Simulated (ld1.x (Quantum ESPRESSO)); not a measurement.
Building the ultrasoft potential for americium (LDA (PZ), fully relativistic).

| Quantity | Value |
| --- | --- |
| Element | americium |
| Generator | ld1.x (Quantum ESPRESSO) 7.5 |
| Type | ultrasoft |
| Functional | LDA (PZ) |
| Relativity | fully relativistic |
| Frozen core | [Xe] 4f14 5d10 |
| Valence charge | 17 |
| Reference configuration | 5f7 6s2 6p6 6d0 7s2 7p0 |
| Partial waves | 6s (bound): rcut 1.85, rcutus 2.50 bohr; 7s (bound): rcut 1.85, rcutus 2.50 bohr; 6p (bound): rcut 2.35, rcutus 2.65 bohr; 7p (bound, empty): rcut 2.35, rcutus 2.65 bohr; 6d (bound, empty): rcut 2.75, rcutus 3.25 bohr; 6d channel at 0.65 Ry: rcut 2.75, rcutus 3.25 bohr; 5f (bound): rcut 1.20, rcutus 1.55 bohr; 5f channel at 0.15 Ry: rcut 1.20, rcutus 1.55 bohr |
| Local potential | all-electron potential smoothed inside 1.30 bohr (lloc = -1) |
| Core correction | none |
| Augmentation charge | built from norm-conserving waves at rcut, not smoothed further |

Open shells are filled in proportion to 2j + 1 (rel_dist='average').

Q: Is the overlap operator S = 1 + Σ q|β⟩⟨β| positive definite (Bessel basis up to 400 Ry)?

A: No: its lowest eigenvalue is -0.617, in the p1/2 channel, so the generalised eigenproblem breaks down once the basis is large enough.

Its largest configuration-test error is +2364 meV (5f7 6s2 6p6 6d0 7s0 7p0), which is poor. Test run stopped at test 3 of 7 (negative rho).

An occupied level of the Bessel-basis test differs from the generator's by 0.12 Ry, so cutoffs and ghosts were not judged. Its overlap operator is not positive definite in a basis up to 400 Ry (lowest eigenvalue s -0.16, p1/2 -0.62, p3/2 -0.56), so the file is unfit for use: the generalised eigenproblem breaks down once the basis is large enough, and its test numbers describe a broken file. The potential misses its own reference levels by up to 1.5 eV, so it is not fit for use.

Timing: the calculation behind this took 3.8 s on one thread (processor not recorded).
